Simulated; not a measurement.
Values are calculated unless marked as measured or tabulated.
All-electron atom: the protactinium ion Pa2+ in [Rn] 5f2 6d1 (the NIST ground configuration). Code: a radial shooting solver on a logarithmic mesh with Libxc functionals. Model: Dirac Kohn-Sham, PBE, spin-unpolarised, spherical densities, point nucleus; open shells fill j = l - 1/2 first.

Unscreened Slater integrals over Kohn-Sham orbitals (hartree). Large and small components are both included. Empty in this configuration: 7s1/2.

integral,value
"F0(6d3/2,6d3/2)",0.32727
"F2(6d3/2,6d3/2)",0.17450
"F0(6d3/2,5f5/2)",0.39294
"F2(6d3/2,5f5/2)",0.14557
"G1(6d3/2,5f5/2)",0.10543
"G3(6d3/2,5f5/2)",0.074882
"F0(6d3/2,6p3/2)",0.37679
"F2(6d3/2,6p3/2)",0.18378
"G1(6d3/2,6p3/2)",0.20815
"G3(6d3/2,6p3/2)",0.13026
"F0(6d3/2,6p1/2)",0.38836
"G1(6d3/2,6p1/2)",0.16601
"F0(6d3/2,7s1/2)",0.27622
"G2(6d3/2,7s1/2)",0.10029
"F0(5f5/2,5f5/2)",0.59885
"F2(5f5/2,5f5/2)",0.29067
"F4(5f5/2,5f5/2)",0.18679
"F0(5f5/2,6p3/2)",0.51171
"F2(5f5/2,6p3/2)",0.23598
"G2(5f5/2,6p3/2)",0.17162
"G4(5f5/2,6p3/2)",0.12395
"F0(5f5/2,6p1/2)",0.55503
"G2(5f5/2,6p1/2)",0.21347
"F0(5f5/2,7s1/2)",0.30818
"G3(5f5/2,7s1/2)",0.027299
"F0(6p3/2,6p3/2)",0.46906
"F2(6p3/2,6p3/2)",0.25694
"F0(6p3/2,6p1/2)",0.49634
"G2(6p3/2,6p1/2)",0.25766
"F0(6p3/2,7s1/2)",0.29927
"G1(6p3/2,7s1/2)",0.038003
"F0(6p1/2,6p1/2)",0.53144
"F0(6p1/2,7s1/2)",0.30463
"G1(6p1/2,7s1/2)",0.024009
"F0(7s1/2,7s1/2)",0.24932

The calculation behind this took 0.26 s of wall time on one thread (processor not recorded).
